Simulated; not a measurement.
Reactions of C$_{3}$H$_{5}$FSn (`FC1=[CH][SnH2][CH2]1`).

Calculated with an electronic-structure code (gas phase, PBE0-D4/def2-TZVP geometries, no zero-point term in ΔE). CBS: MP2 limit from def2 TZ/QZ plus the TZ coupled-cluster correction, frozen cores. This one scheme is used for every species, atoms too. DFT in def2-TZVPP. B3LYP here is the variant with VWN-RPA as its local correlation; programs differ in this. No spin–orbit coupling; open shells (•) take unrestricted orbitals. Spin–orbit coupling would lower the free atoms: a little for C, F; strongly for Sn. Elements past krypton have def2 core potentials. Bonds to Sn are less sure, by a few kJ/mol each and by 10 to 20 or more in all where they break to atoms, as the def2 sets lack core-valence functions.

```json
{"reaction": "`FC1=[CH][SnH2][CH2]1` → `C[C]1=[C](F)[SnH2]1`", "ωB97M-V (kJ/mol)": "122", "B3LYP-D4 (kJ/mol)": "111"}
{"reaction": "`FC1=[CH][SnH2][CH2]1` → 3 C• + F• + 5 H• + Sn•", "ωB97M-V (kJ/mol)": "3671", "B3LYP-D4 (kJ/mol)": "3646"}
{"reaction": "`FC1=[CH][SnH2][CH2]1` → `C#[C][SnH]([CH3])[F]`", "ωB97M-V (kJ/mol)": "-85", "B3LYP-D4 (kJ/mol)": "-93"}
{"reaction": "`FC1=[CH][SnH2][CH2]1` + H₂ → `C1=[CH][SnH2][CH2]1` + H–F", "ωB97M-V (kJ/mol)": "-61", "B3LYP-D4 (kJ/mol)": "-61"}
```

**Question.** Give the CCSD(T)/CBS values in the same order. (Estimate.)

**Answer.** The calculation gave: 121, 3678, -102, -75 kJ/mol.

Largest T1 diagnostic: 0.015, for `C[C]1=[C](F)[SnH2]1`.

Wall-clock times of runs on species here (2 to 10 atoms): B97M-V/def2-TZVPP single point (3 runs), 0.15 to 6 s each; PBE0-D4/def2-TZVPP single point (6 runs), 0.05 to 3.2 s each; wB97M-V/def2-TZVPP single point (6 runs), 0.15 to 13 s each; CCSD(T)/def2-TZVPP single point (6 runs), 0.1 s to 4 min each. They ran on 2 to 4 threads of Arm Neoverse V1 or Arm Neoverse V2 (where recorded). Some hosts were shared, and the program was a development build.
